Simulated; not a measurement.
A set of 12 reactions (redistribution), with CCSD(T)/CBS values in kJ/mol:

| reaction | ΔE |
| --- | --- |
| `F[SiH](Cl)[O][GeH3]` + `F[SiH2]C#C[SiH2]Cl` → `F[SiH](Cl)C#C[SiH2]Cl` + `F[SiH2][O][GeH3]` | 11.7 |
| `BN[SiH2]O` + `C[CH](C)[GeH3]` → `B[CH](C)[GeH3]` + `CN[SiH2]O` | 157.2 |
| `C=NBCCl` + `[NH2][GeH2][OH]` → `BN=C` + `[NH2][GeH]([OH])[CH2]Cl` | 4.1 |
| `C[SiH](S)CF` + `B[SiH](C)[SiH3]` → `B[SiH](C)S` + `C[SiH]([SiH3])CF` | 12.3 |
| `C=[C]([GeH3])[SeH]` + `[SH][SnH2][SeH]` → `[SeH][SnH2][SeH]` + `C=[C](S)[GeH3]` | -16.7 |
| `N[SiH](F)[O][SnH3]` + `CC1BO1` → `N[SiH2][O][SnH3]` + `CC1(F)BO1` | 221.3 |
| `N[SiH](O)[SbH2]` + `C[SiH](O)S` → `N[SiH](O)S` + `C[SiH](O)[SbH2]` | 4.2 |
| `C[CH](C)[Ga]([OH])[SH]` + `O[SiH2][AlH2]` → `C[CH](C)[Ga]([OH])[OH]` + `[AlH2][SiH2]S` | 48.0 |
| `O[CH2][Ga]([F])[Cl]` + `C[SiH2]B[SiH3]` → `C[SiH2][Ga]([F])[Cl]` + `OCB[SiH3]` | -68.2 |
| `F[SiH2]NP` + `F[SiH]([SiH3])[SiH3]` → `F[SiH]([SiH3])P` + `F[SiH2]N[SiH3]` | -102.0 |
| `[OH][Al]([Cl])[O][SiH3]` + `FC(F)(F)C1=CC(C(F)(F)F)=[O+][In-]([F])([F])[O]1` → `[OH][Al-]1([Cl])[O]C(C(F)(F)F)=CC(C(F)(F)F)=[O+]1` + `[F][In]([F])[O][SiH3]` | 6.2 |
| `CC[SiH2]F` + `[CH3][In]([NH2])[Cl]` → `C[SiH2]F` + `C[CH2][In]([NH2])[Cl]` | -1.4 |

Isolated molecules relaxed with PBE0-D4/def2-TZVP; ΔE leaves out vibrations. CCSD(T)/CBS adds triple-zeta CCSD(T) − MP2 to the extrapolated MP2 energy (def2 sets, frozen cores). This one scheme is used for every species. DFT in def2-TZVPP. B3LYP here is the variant with VWN-RPA as its local correlation; programs differ in this. Elements past krypton have def2 core potentials. For Ga, Ge, In, Sb, Se, Sn outer-core shells are correlated without core-valence functions, which leaves a few kJ/mol of doubt a bond. Scalar relativity is left out up to krypton. One conformer a species, not always the lowest.

Problem. Give the mean, mean absolute and largest difference (level minus CCSD(T)/CBS, kJ/mol) for: PBE-D4, r2SCAN-D4, ωB97X-V, ωB97M-V, r2SCAN, PBE0, B3LYP, MP2/def2-TZVPP, CCSD/def2-TZVPP, CCSD(T)/def2-TZVPP, HF/def2-QZVPP, MP2/def2-QZVPP, HF/CBS(def2), CCSD/CBS(def2). (An estimate is asked.)

Solution. The calculation gave: 
```
             level  mean  mean absolute  largest
            PBE-D4  -2.7            6.3    -21.7
         r2SCAN-D4  -1.3            3.2     -9.5
           ωB97X-V  -1.2            3.5    -13.7
           ωB97M-V  -1.1            2.9     -9.3
            r2SCAN  -1.2            3.3     -8.8
              PBE0  -1.9            5.0    -14.4
             B3LYP  -0.8            3.6     -8.7
    MP2/def2-TZVPP   0.2            2.4      6.2
   CCSD/def2-TZVPP   0.7            1.6      5.5
CCSD(T)/def2-TZVPP   0.3            1.7      6.2
     HF/def2-QZVPP   1.7            4.9     10.3
    MP2/def2-QZVPP   0.0            2.1      7.2
      HF/CBS(def2)   1.7            5.0     10.3
    CCSD/CBS(def2)   0.4            1.1      2.5
```

The largest T1 diagnostic in the set is 0.017, for `[F][In]([F])[O][SiH3]` (customary mark 0.02).

CCSD(T)/CBS is a level of theory with its own doubt, and the functionals carry their triple-zeta basis error, so these figures describe this set and don't rank the functionals.

Wall times of runs on species here (7 to 18 atoms): PBE-D4/def2-TZVPP single point (48 runs), 1.2 to 18 s each on 2 to 11 threads, plus one NVIDIA H100 GPU for 6 of the runs; r2SCAN-D4/def2-TZVPP single point (48 runs), 1.8 to 25 s each on 2 to 11 threads, plus one NVIDIA H100 GPU for 6 of the runs; B97M-V/def2-TZVPP single point (35 runs), 3.3 to 25 s each on 2 to 11 threads, plus one NVIDIA H100 GPU for 3 of the runs; MP2/def2-QZVPP single point (45 runs), 5.5 to 56 s each on 2 to 11 threads, plus one NVIDIA H100 GPU for 9 of the runs; CCSD(T)/def2-QZVPP single point (3 runs), 13 s to 2.8 min each on one NVIDIA H100 GPU, with 2 threads; PBE0-D4/def2-TZVP vibrational analysis (33 runs), 40 s to 12 min each on 2 to 4 threads, plus one NVIDIA H100 GPU for 4 of the runs. They ran on various AMD EPYC, Arm Neoverse and Intel Xeon processors (where recorded). Some hosts and some GPUs were shared, so the times are rough. The program was a development build.
